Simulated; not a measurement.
Saddle point of CH$_{6}$F$_{2}$Si, closed shell (SiH₂F₂ ([F][SiH2][F]) + CH₄ → CH₄F₂Si ([CH3][SiH]([F])[F]) + H₂; bonds formed: Si1–C7, H2–H6; bonds broken: Si1–H2, H6–C7), PBE0-D4/def2-TZVP structure:

Si1  (-0.113, -0.823, -0.504)
H2  (1.260, -1.000, 0.414)
F3  (0.818, -1.016, -1.785)
F4  (-0.703, -2.077, 0.289)
H5  (-1.347, -0.363, -1.173)
H6  (0.773, -0.015, 0.560)
C7  (-0.097, 1.066, 0.474)
H8  (0.600, 1.496, 1.205)
H9  (-1.088, 1.025, 0.929)
H10  (-0.103, 1.707, -0.409)
(Å)

Energies are electronic, without zero-point energy. Barriers and step energies count from the start structure reached by relaxing down the imaginary mode; all methods use the PBE0-D4 structures, on which another method's saddle can fall below an end. Program: an electronic-structure code. Basis: def2-TZVPP, with def2-QZVPP for the basis limit. Cores are frozen in the correlated methods. B3LYP uses VWN-RPA correlation. Extrapolation: Hartree–Fock as exp(−7.88 √X), correlation as X^−2.97.

| method | barrier (kJ/mol) | step energy (kJ/mol) |
| --- | --- | --- |
| SPW92 | 221.2 | 2.9 |
| PBE-D4 | 262.2 | 7.0 |
| BLYP-D4 | ? | 10.7 |
| r2SCAN-D4 | 275.5 | 6.4 |
| B97M-V | 286.6 | 11.2 |
| PBE0-D4 | 281.6 | 9.4 |
| B3LYP-D4 | 305.8 | 13.0 |
| r2SCAN0-D4 | 290.1 | 8.7 |
| BHLYP-D4 | 329.4 | 16.5 |
| CAM-B3LYP-D4 | 311.0 | 14.1 |
| wB97X-V | 306.2 | 11.3 |
| wB97M-V | ? | 8.7 |
| B2PLYP | 314.6 | 15.6 |
| PBE-QIDH | 300.6 | 11.3 |
| RPA on PBE | ? | 16.4 |
| HF | 396.6 | 30.6 |
| MP2 | 309.9 | 10.1 |
| CCSD | 326.4 | 16.5 |
| CCSD(T) | 314.1 | 13.4 |

Fill in the withheld barriers. (To be estimated.)

By the calculation: wB97M-V 301.1; BLYP-D4 293.3; RPA on PBE 317.1 kJ/mol. Each is the energy of the saddle less that of the start structure, by the same method.

For comparison, the barrier by CCSD(T) at an estimated basis limit (MP2 extrapolated from triple and quadruple zeta, plus CCSD(T) − MP2 in triple zeta) is 309.6 kJ/mol.

The T1 diagnostic stays at or below 0.013.

Labels in which every atom is bracketed show which atoms are joined, not bond orders.

For scale, one of the runs: CCSD(T)/def2-TZVPP, 219 basis functions (an equivalent command: `dft run in.yaml --threads 4`). Hardware: 4 CPU threads, shared host. Wall time 60 s; peak host memory 3.4 GiB.
